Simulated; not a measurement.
Program: an electronic-structure code.

Input:

```yaml
crystal:
  periodic: [false, false, false]
  atoms:
    - { symbol: O, position_ang: [-0.9613, 1.2305, 1.5216] }
    - { symbol: C, position_ang: [-0.4216, -0.0267, 1.3889] }
    - { symbol: Si, position_ang: [0.84, -0.2907, 0.0398] }
    - { symbol: C, position_ang: [0.185, -0.3153, -1.6314] }
    - { symbol: Cl, position_ang: [-0.8265, 1.1541, -1.9128] }
    - { symbol: H, position_ang: [-1.3945, 1.5317, 0.6448] }
    - { symbol: H, position_ang: [-1.2077, -0.7391, 1.2599] }
    - { symbol: H, position_ang: [0.0787, -0.2269, 2.3528] }
    - { symbol: H, position_ang: [1.5543, -1.5786, 0.336] }
    - { symbol: H, position_ang: [1.9293, 0.7565, 0.1559] }
    - { symbol: H, position_ang: [-0.5843, -1.17, -1.7224] }
    - { symbol: H, position_ang: [0.8855, -0.3805, -2.399] }
basis:
  gaussian: { orbitals: "6-31G*" }
hamiltonian:
  xc: r2scan
  dispersion: d4
neb:
  order_check: false
  images: 5
  f_tol: 0.03
  max_iterations: 8
  final_atoms:
    - { symbol: O, position: [-0.9613, 1.2305, 1.5216] }
    - { symbol: C, position: [-0.4216, -0.0267, 1.3889] }
    - { symbol: Si, position: [0.84, -0.2907, 0.0398] }
    - { symbol: C, position: [0.185, -0.3153, -1.6314] }
    - { symbol: Cl, position: [-0.8265, 1.1541, -1.9128] }
    - { symbol: H, position: [-1.3945, 1.5317, 0.6448] }
    - { symbol: H, position: [-1.2077, -0.7391, 1.2599] }
    - { symbol: H, position: [-0.70042, 1.3886, 2.46343] }
    - { symbol: H, position: [1.5543, -1.5786, 0.336] }
    - { symbol: H, position: [1.9293, 0.7565, 0.1559] }
    - { symbol: H, position: [-0.5843, -1.17, -1.7224] }
    - { symbol: H, position: [0.8855, -0.3805, -2.399] }
  initial_path: idpp
```

Run as:

```bash
$ dft run input.yaml --threads 2 --pin off --max-ram 3072MiB --backend cpu --events-out ev --progress --plain --runs-dir out
```

Problem. What happens when this is run?

Solution. The program refused the input.

```
Error: 12 input errors — fix all and re-run
  1. invalid value for `neb.final_atoms`: atom 0 takes position alone, and under basis.gaussian position_ang alone
  2. invalid value for `neb.final_atoms`: atom 1 takes position alone, and under basis.gaussian position_ang alone
  3. invalid value for `neb.final_atoms`: atom 2 takes position alone, and under basis.gaussian position_ang alone
  4. invalid value for `neb.final_atoms`: atom 3 takes position alone, and under basis.gaussian position_ang alone
  5. invalid value for `neb.final_atoms`: atom 4 takes position alone, and under basis.gaussian position_ang alone
  6. invalid value for `neb.final_atoms`: atom 5 takes position alone, and under basis.gaussian position_ang alone
  7. invalid value for `neb.final_atoms`: atom 6 takes position alone, and under basis.gaussian position_ang alone
  8. invalid value for `neb.final_atoms`: atom 7 takes position alone, and under basis.gaussian position_ang alone
  9. invalid value for `neb.final_atoms`: atom 8 takes position alone, and under basis.gaussian position_ang alone
 10. invalid value for `neb.final_atoms`: atom 9 takes position alone, and under basis.gaussian position_ang alone
 11. invalid value for `neb.final_atoms`: atom 10 takes position alone, and under basis.gaussian position_ang alone
 12. invalid value for `neb.final_atoms`: atom 11 takes position alone, and under basis.gaussian position_ang alone
```

The r2SCAN-D4/6-31G* path search behind this (12 atoms in its input) lasted 0.03 s of wall time on 2 threads of AMD EPYC 9R14 (Zen 4). The host was shared, so the time is rough. The program was a development build.
